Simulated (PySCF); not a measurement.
A side-by-side comparison of computed properties.

First species: C₇H₁₃ClO₂.
InChI=1S/C7H13ClO2/c1-5(2)7(3,10-4)6(8)9/h5H,1-4H3/t7-/m1/s1

Second species: C4H5F3O2Si.
SMILES: `O=C/C([SiH3])=C/OC(F)(F)F`

Levels: PBE0/pcSseg-1 for dipole moment, HOMO energy, LUMO energy and HOMO–LUMO gap; GFN2-xTB for rotational constant A and rotational constant C. Geometries: GFN2-xTB. All species are isolated and taken at one optimised geometry, non-relativistic unless stated; the electronic structure was computed with PySCF and density fitting.

The conformers computed, where there is a choice (atom-mapped SMILES and torsion angles):
- `[CH3:1][O:2][C@@:3]([CH3:4])([C:5](=[O:6])[Cl:7])[CH:8]([CH3:9])[CH3:10]`: C1–O2–C3–C4 -56°, O2–C3–C5–O6 -138°, O2–C3–C8–C9 68°
- `[O:1]=[CH:2]/[C:3]([SiH3:4])=[CH:5]/[O:6][C:7]([F:8])([F:9])[F:10]`: O1–C2–C3–Si4 0°, C3–C5–O6–C7 180°, C5–O6–C7–F8 180°

Q: Which of the two has the higher HOMO energy, and by how much?

A: The first: -7.76 eV against -8.00 eV, a difference of 0.24 eV.

Q: Which has the higher dipole moment?

A: The first: 2.43 D against 1.52 D, a difference of 0.91 D.

Q: Which of the two has the higher rotational constant A, and by how much?

A: The second: 2.317 GHz against 1.326 GHz, a difference of 0.991 GHz.

Q: Which of the two has the higher HOMO–LUMO gap, and by how much?

A: The first: 6.60 eV against 5.83 eV, a difference of 0.77 eV.

Q: Which has the higher LUMO energy?

A: The first: -1.16 eV against -2.17 eV, a difference of 1.01 eV.

Q: Which of the two has the higher rotational constant C, and by how much?

A: The first: 0.847 GHz against 0.469 GHz, a difference of 0.378 GHz.

On the first: The dipole equals about 8.1 × 10⁻³⁰ C·m (1 D = 3.33564 × 10⁻³⁰ C·m).

On the second: In atomic units the dipole is 0.60 e·bohr (1 au = 2.5417 D).

Time and hardware: of two timed runs behind this (PBE0/pcSseg-1 NMR shielding; inputs of 15 to 23 atoms), the shorter needed 77 s of wall time and the longer 1.9 min, on one thread of Arm Neoverse N1 or Intel Xeon at 2.7 GHz. The hosts were shared, so the times are rough.
